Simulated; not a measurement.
`CO[SiH](F)[SiH3]` → `F[SiH2][SiH3]` + `C=O`  (β-hydride elimination)

Computed with an electronic-structure code on PBE0-D4/def2-TZVP structures; ΔE is electronic, products minus reactants. CCSD(T)/CBS adds triple-zeta CCSD(T) − MP2 to the extrapolated MP2 energy (def2 sets, frozen cores). This one scheme is used for every species. Functionals use def2-TZVPP. B3LYP here is the variant with VWN-RPA as its local correlation; programs differ in this. HSE06 is defined as in plane-wave codes. Each species was taken in one conformer, which may not be the lowest.

`CO[SiH](F)[SiH3]`:

```xyz
12

C     1.523    1.428   -0.936
O     0.502    0.873   -0.132
Si    0.091   -0.702   -0.096
F     1.251   -1.569    0.596
Si   -1.865   -0.864    1.174
H     1.556    0.957   -1.925
H     1.318    2.492   -1.064
H     2.498    1.311   -0.456
H     0.000   -1.225   -1.488
H    -2.959   -0.124    0.491
H    -2.264   -2.291    1.307
H    -1.650   -0.288    2.527
```

`F[SiH2][SiH3]`:

Z-matrix (Å, degrees):
```
Si
Si 1 2.343
F 1 1.607 2 109.8
H 1 1.486 2 111.3 3 -119.2
H 1 1.486 2 111.3 3 119.2
H 2 1.489 1 108.2 3 179.8
H 2 1.487 1 110.7 3 60.5
H 2 1.487 1 110.7 3 -60.8
```

`C=O`:

Z-matrix (Å, degrees):
```
C
O 1 1.195
H 1 1.109 2 122.0
H 1 1.109 2 122.0 3 -180.0
```

| level | ΔE (kJ/mol) | difference from CCSD(T)/CBS |
| --- | --- | --- |
| revPBE-D4 | 201.1 | -17.9 |
| BLYP-D4 | 196.9 | -22.1 |
| B97M-V | 216.6 | -2.4 |
| B3LYP-D4 | 211.9 | -7.1 |
| r2SCANh-D4 | 227.4 | 8.4 |
| BHLYP-D4 | 227.7 | 8.7 |
| revPBE | 179.5 | -39.5 |
| PBE0 | 217.2 | -1.8 |
| r2SCANh | 225.0 | 6.0 |
| HSE06 | 217.3 | -1.7 |
| BHLYP | 217.7 | -1.3 |
| CAM-B3LYP | 216.8 | -2.2 |
| RPA@PBE/def2-TZVPP | 196.6 | -22.4 |
| MP2/def2-TZVPP | 222.1 | 3.1 |
| CCSD/def2-TZVPP | 213.1 | -5.9 |
| CCSD(T)/def2-TZVPP | 212.3 | -6.7 |
| CCSD(T)/CBS | 219.0 | 0 |

Largest T1 diagnostic among the species: 0.015.

The D4 term adds +12.8 kJ/mol with B3LYP and +7.0 kJ/mol with PBE0; it sums over pairs of atoms, weighted by their polarisabilities, and B3LYP, whose exchange is more repulsive, gets the larger term. At CCSD(T), def2-SVP lies −34.0 kJ/mol from the extrapolated value and def2-TZVPP −6.7 kJ/mol.

CCSD(T)/CBS has its own doubt, a few kJ/mol and more with outer-core shells, so smaller differences from it don't rank the levels.

Wall-clock times of runs on species here (4 to 12 atoms): BLYP-D4/def2-TZVPP single point (3 runs), 0.35 to 2.2 s each; revPBE-D4/def2-TZVPP single point (3 runs), 0.35 to 2.4 s each; PBE-D4/def2-TZVPP single point (3 runs), 0.4 to 2.9 s each; r2SCANh-D4/def2-TZVPP single point (3 runs), 0.7 to 6.5 s each; PBE0-D4/def2-TZVP relaxation (3 runs), 4.1 to 49 s each; PBE0-D4/def2-TZVP vibrational analysis (3 runs), 4 s to 2.8 min each. They ran on 2 to 4 threads of Arm Neoverse V1 (where recorded). Some hosts were shared, and the program was a development build.
